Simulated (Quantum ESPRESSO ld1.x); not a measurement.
Am85+, 10 electrons, occupied as [Ne] (the NIST ground configuration). Method: scalar-relativistic Kohn-Sham, LDA (Slater exchange, VWN5 correlation), spin-polarised, spherical densities, point nucleus; computed with ld1.x of Quantum ESPRESSO 7.5.

Unscreened Slater integrals over Kohn-Sham orbitals (hartree). They are taken over the spin-up orbitals.

integral,value
"F0(2p,2p)",18.081
"F2(2p,2p)",8.4924
"F0(2p,2s)",17.290
"G1(2p,2s)",10.096
"F0(2p,1s)",24.807
"G1(2p,1s)",4.6453
"F0(2s,2s)",16.847
"F0(2s,1s)",24.189
"G0(2s,1s)",2.6587
"F0(1s,1s)",74.212

Time and hardware: the calculation behind this took 0.89 s on one thread (processor not recorded).
